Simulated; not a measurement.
Isolated molecules relaxed with PBE0-D4/def2-TZVP; ΔE leaves out vibrations. CCSD(T)/CBS is the MP2 limit (def2-TZVPP, def2-QZVPP) plus CCSD(T) − MP2 in def2-TZVPP, frozen cores. DFT in def2-TZVPP. B3LYP here is the variant with VWN-RPA as its local correlation; programs differ in this. Scalar relativity is left out up to krypton. One conformer a species, not always the lowest.

Reaction (redistribution): `FC[SiH2][ZnH]` + `O[SiH2][SiH2]CF` → `O[SiH2][SiH2][ZnH]` + `FC[SiH2]CF`

```json
{"level": "PBE-D4", "ΔE (kJ/mol)": "-13.9", "difference from CCSD(T)/CBS": "0.2"}
{"level": "r2SCAN-D4", "ΔE (kJ/mol)": "-15.5", "difference from CCSD(T)/CBS": "-1.4"}
{"level": "PBE0-D4", "ΔE (kJ/mol)": "-14.3", "difference from CCSD(T)/CBS": "-0.2"}
{"level": "B3LYP-D4", "ΔE (kJ/mol)": "-12.8", "difference from CCSD(T)/CBS": "1.3"}
{"level": "ωB97X-V", "ΔE (kJ/mol)": "-12.4", "difference from CCSD(T)/CBS": "1.7"}
{"level": "ωB97M-V", "ΔE (kJ/mol)": "-13.4", "difference from CCSD(T)/CBS": "0.7"}
{"level": "B2PLYP", "ΔE (kJ/mol)": "-13.0", "difference from CCSD(T)/CBS": "1.1"}
{"level": "PBE", "ΔE (kJ/mol)": "-13.5", "difference from CCSD(T)/CBS": "0.6"}
{"level": "r2SCAN", "ΔE (kJ/mol)": "-15.4", "difference from CCSD(T)/CBS": "-1.3"}
{"level": "PBE0", "ΔE (kJ/mol)": "-14.0", "difference from CCSD(T)/CBS": "0.1"}
{"level": "B3LYP", "ΔE (kJ/mol)": "-12.3", "difference from CCSD(T)/CBS": "1.8"}
{"level": "HF/def2-TZVPP", "ΔE (kJ/mol)": "-11.2", "difference from CCSD(T)/CBS": "2.9"}
{"level": "MP2/def2-TZVPP", "ΔE (kJ/mol)": "-14.7", "difference from CCSD(T)/CBS": "-0.6"}
{"level": "SCS-MP2/def2-TZVPP", "ΔE (kJ/mol)": "-12.9", "difference from CCSD(T)/CBS": "1.2"}
{"level": "CCSD/def2-TZVPP", "ΔE (kJ/mol)": "-13.0", "difference from CCSD(T)/CBS": "1.1"}
{"level": "CCSD(T)/def2-TZVPP", "ΔE (kJ/mol)": "-13.5", "difference from CCSD(T)/CBS": "0.6"}
{"level": "HF/def2-QZVPP", "ΔE (kJ/mol)": "-11.2", "difference from CCSD(T)/CBS": "2.9"}
{"level": "MP2/def2-QZVPP", "ΔE (kJ/mol)": "-15.1", "difference from CCSD(T)/CBS": "-1.0"}
{"level": "SCS-MP2/def2-QZVPP", "ΔE (kJ/mol)": "-13.2", "difference from CCSD(T)/CBS": "0.9"}
{"level": "HF/CBS(def2)", "ΔE (kJ/mol)": "-11.2", "difference from CCSD(T)/CBS": "2.9"}
{"level": "MP2/CBS(def2)", "ΔE (kJ/mol)": "-15.3", "difference from CCSD(T)/CBS": "-1.2"}
{"level": "CCSD/CBS(def2)", "ΔE (kJ/mol)": "-13.5", "difference from CCSD(T)/CBS": "0.6"}
{"level": "CCSD(T)/CBS", "ΔE (kJ/mol)": "-14.1", "difference from CCSD(T)/CBS": "0"}
```

Largest T1 diagnostic among the species: 0.014.

CCSD(T)/CBS has its own doubt, a few kJ/mol, so smaller differences from it don't rank the levels.

Wall-clock times of runs on species here (9 to 12 atoms): PBE-D4/def2-TZVPP single point (4 runs), 1.9 to 3.1 s each; r2SCAN-D4/def2-TZVPP single point (4 runs), 3.6 to 6.5 s each; wB97X-V/def2-TZVPP single point (4 runs), 6 to 12 s each; wB97M-V/def2-TZVPP single point (4 runs), 8.5 to 18 s each; PBE0-D4/def2-TZVP relaxation (4 runs), 19 to 54 s each; CCSD(T)/def2-TZVPP single point (2 runs), 2.2 to 4.4 min each. They ran on 4 threads of Arm Neoverse V1 or Arm Neoverse V2. The hosts were shared, and the program was a development build.
